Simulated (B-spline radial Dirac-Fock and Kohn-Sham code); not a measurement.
**Atomic SCF run for Rn⁵⁺**

ΔSCF core binding energies without Breit or QED terms, calculated with a radial B-spline solver. Keys: rel is the Hamiltonian (dirac, or spin-free x2c and nr, where L3 and M5 stand for the whole 2p and 3d shells), method is hf or an exchange,correlation pair (spin-unpolarised, also for the hole states), nuc the nuclear model, radius_factor scales its radius, rmax is the box in bohr, h the logarithmic mesh step, order the B-spline order, points the quadrature points per cell, c_factor scales the speed of light, and damp, ndamp, maxit and tol steer the iteration. The run stops when the commutator error falls below 10·tol·max(1, Z/10), or the numerical noise floor, and the energy has settled to about 1e-8 Ha; the virial ratio is −V/T.

Input (task.json):

```json
{"items": [{"Z": 86, "q": 5, "cfg": [[1, 0, 2], [2, 0, 2], [2, 1, 6], [3, 0, 2], [3, 1, 6], [3, 2, 10], [4, 0, 2], [4, 1, 6], [4, 2, 10], [4, 3, 14], [5, 0, 2], [5, 1, 6], [5, 2, 10], [6, 0, 2], [6, 1, 1]], "A": 222, "rrms": 5.6915, "do": "settings", "holes": ["K", "L3", "M5"],
  "settings": [{"rel": "dirac", "method": "hf", "nuc": "fermi", "radius_factor": 1.0, "rmax": 45.0, "h": 0.3, "order": 8, "points": 10, "c_factor": 1.0, "maxit": 60, "damp": 0.2, "ndamp": 3, "tol": 1e-08}]}]}
```

Command: `python xray2_run.py task.json out`

Ground-state iterations:

```
iter   energy (Ha)        error
   1   -23590.66476685  2.59e+00
   2   -23595.83104168  2.67e-01
   3   -23596.36406882  7.40e-02
   4   -23596.40185088  2.97e-02
   5   -23596.40497737  2.12e-02
   6   -23596.40837737  4.51e-04
   7   -23596.40837909  5.43e-05
   8   -23596.40837910  2.10e-06
   9   -23596.40837911  2.47e-07
```

The ground state converged in 9 iterations, with total energy -23596.40838 Ha, virial ratio 1.84454 and highest orbital energy -58.79 eV. ΔSCF binding energies: K (1s) 99041.0 eV, L3 (2p3/2) 14724.2 eV, M5 (3d5/2) 2957.3 eV.
